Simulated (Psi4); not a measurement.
Here is a job for Psi4 on AsF3 with one As–F bond stretched to three times its length. The run is held to a closed-shell singlet (RHF), which can't describe the bond breaking into two radicals, so its energy and dipole moment are those of this restricted solution, not of the AsF3 molecule at equilibrium.
```
memory 2 GB

molecule mol {
0 1
F    -2.555471   -3.501156   -2.370920
As    0.013194   -0.005516    0.423912
F     1.416347   -0.120513   -0.564356
F    -0.621699    1.311469   -0.482288
}

set {
  basis cc-pvdz
  reference rhf
  stability_analysis check
  scf_type pk
}

energy('scf')
print_variables()
```

### Question
What dipole moment does HF/cc-pVDZ run with Psi4 give?

### Answer
14.78 D

### Question
Give the total energy at the level HF/cc-pVDZ.

### Answer
-2532.231462 Ha

### Question
What number of basis functions does HF/cc-pVDZ give?

### Answer
69

### Question
What nuclear repulsion energy does HF/cc-pVDZ give?

### Answer
245.9271 Eh
